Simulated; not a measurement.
(1) Predict a relaxed structure of `c1ccc(-c2ccc(-c3ccc(-c4ccc(-c5ccc(-c6ccc(-c7ccc(-c8ccc(-c9ccc(-c%10ccccc%10)cc9)cc8)cc7)cc6)cc5)cc4)cc3)cc2)cc1`, charge 0, singlet, at r2SCAN-D4/def2-SVP.

Answers

(1) 
Cartesian coordinates in Å:
```
C -9.847 -1.016 18.380
C -9.336 0.199 17.915
C -8.712 0.270 16.669
C -8.586 -0.873 15.855
C -7.926 -0.797 14.534
C -7.188 -1.883 14.023
C -6.568 -1.813 12.778
C -6.651 -0.651 11.987
C -5.988 -0.574 10.669
C -5.412 0.628 10.211
C -4.780 0.699 8.973
C -4.698 -0.426 8.127
C -4.023 -0.350 6.815
C -3.374 -1.472 6.261
C -2.731 -1.399 5.028
C -2.698 -0.198 4.292
C -1.998 -0.116 2.994
C -1.299 1.046 2.617
C -0.622 1.118 1.403
C -0.620 0.035 0.503
C 0.109 0.109 -0.779
C -0.397 -0.495 -1.946
C 0.296 -0.427 -3.152
C 1.533 0.241 -3.249
C 2.278 0.303 -4.524
C 3.125 1.389 -4.823
C 3.843 1.440 -6.014
C 3.741 0.413 -6.972
C 4.510 0.465 -8.232
C 3.968 -0.012 -9.441
C 4.696 0.040 -10.627
C 6.003 0.563 -10.660
C 6.780 0.613 -11.916
C 7.722 1.632 -12.152
C 8.459 1.676 -13.332
C 8.288 0.705 -14.337
C 9.073 0.751 -15.590
C 8.506 0.348 -16.815
C 9.247 0.392 -17.996
C 10.573 0.840 -17.981
C 11.149 1.243 -16.772
C 10.408 1.199 -15.591
C 7.343 -0.313 -14.104
C 6.608 -0.358 -12.922
C 6.545 1.036 -9.449
C 5.815 0.992 -8.264
C 2.885 -0.667 -6.681
C 2.176 -0.722 -5.484
C 2.038 0.842 -2.079
C 1.342 0.783 -0.876
C -1.330 -1.123 0.874
C -1.999 -1.198 2.093
C -3.348 0.923 4.844
C -3.998 0.847 6.073
C -5.280 -1.626 8.584
C -5.906 -1.699 9.826
C -7.387 0.436 12.497
C -8.012 0.363 13.740
C -9.108 -2.089 16.337
C -9.728 -2.160 17.585
H -10.335 -1.072 19.357
H -9.413 1.098 18.533
H -8.291 1.221 16.331
H -7.066 -2.785 14.629
H -5.971 -2.661 12.429
H -5.424 1.512 10.857
H -4.303 1.637 8.673
H -3.335 -2.408 6.825
H -2.206 -2.280 4.647
H -1.267 1.900 3.300
H -0.094 2.039 1.138
H -1.370 -0.995 -1.916
H -0.151 -0.870 -4.046
H 3.196 2.228 -4.125
H 4.467 2.314 -6.226
H 2.942 -0.392 -9.458
H 4.226 -0.299 -11.554
H 7.854 2.428 -11.414
H 9.157 2.502 -13.496
H 7.462 0.023 -16.844
H 8.783 0.085 -18.939
H 11.153 0.874 -18.907
H 12.188 1.584 -16.747
H 10.879 1.490 -14.647
H 7.210 -1.104 -14.846
H 5.915 -1.188 -12.758
H 7.573 1.409 -9.427
H 6.280 1.334 -7.335
H 2.810 -1.499 -7.387
H 1.560 -1.602 -5.273
H 3.016 1.332 -2.101
H 1.782 1.232 0.019
H -1.337 -1.987 0.204
H -2.547 -2.110 2.348
H -3.376 1.861 4.282
H -4.528 1.728 6.448
H -5.276 -2.510 7.939
H -6.376 -2.639 10.133
H -7.505 1.339 11.891
H -8.610 1.211 14.087
H -9.049 -2.985 15.713
H -10.133 -3.114 17.934
```
 This is one stationary point.

Single mean-field runs in def2-SVP are fitted with def2-universal-jkfit.

Time and hardware: a run of the r2SCAN-D4/def2-SVP relaxation behind this (102 atoms in its input) took 32 s of wall time on one NVIDIA H100 GPU, with 11 threads of AMD EPYC 7R13. The command was `dft run in.yaml --threads 11 --pin off --events-out ev --progress --plain --max-ram 166912MiB --backend cuda --devices 0, --max-vram 75GiB`. The host was shared with other jobs. The program was a development build.
